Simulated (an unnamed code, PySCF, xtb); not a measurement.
Lewis adduct: BFH2 (SMILES BF) (first 4 atoms) with H2O (SMILES O); geometry from B3LYP-D3(BJ)/def2-TZVP, rigid monomers moved along the line of their centres of mass till B1···O5 is 2.46 Å.
(charge 0, multiplicity 1):
```xyz
7

B     -0.3208     0.5431     1.3224
F     -0.5859    -0.6921     0.7760
H      0.7139     1.0478     0.9814
H     -1.2811     1.2327     1.5314
O      0.2948     0.1799     3.6779
H      1.0396    -0.4376     3.6518
H     -0.4532    -0.2980     4.0636
```

Monomers are frozen at their geometry in the pair; levels with a basis set take the counterpoise correction. Rows marked so take none.

Rows in 6-31G* carry no dispersion term and start afresh at each structure (6-31G* with six Cartesian d functions).

Programs: unnamed code; PySCF for 6-31G* rows, the dispersion terms; xtb for the GFN methods. Each number belongs to the level named beside it.

Q: One of these levels gives -48.9 kJ/mol for the interaction energy. Name it.
A. GFN2-xTB
B. B3LYP/6-31G* (no counterpoise)
C. PBE0/def2-TZVPPD
D. PBE-D3(BJ)/def2-TZVPPD

A: B, B3LYP/6-31G* (no counterpoise). The others give -27.0 (GFN2-xTB), -40.1 (PBE-D3(BJ)/def2-TZVPPD), -36.6 (PBE0/def2-TZVPPD)
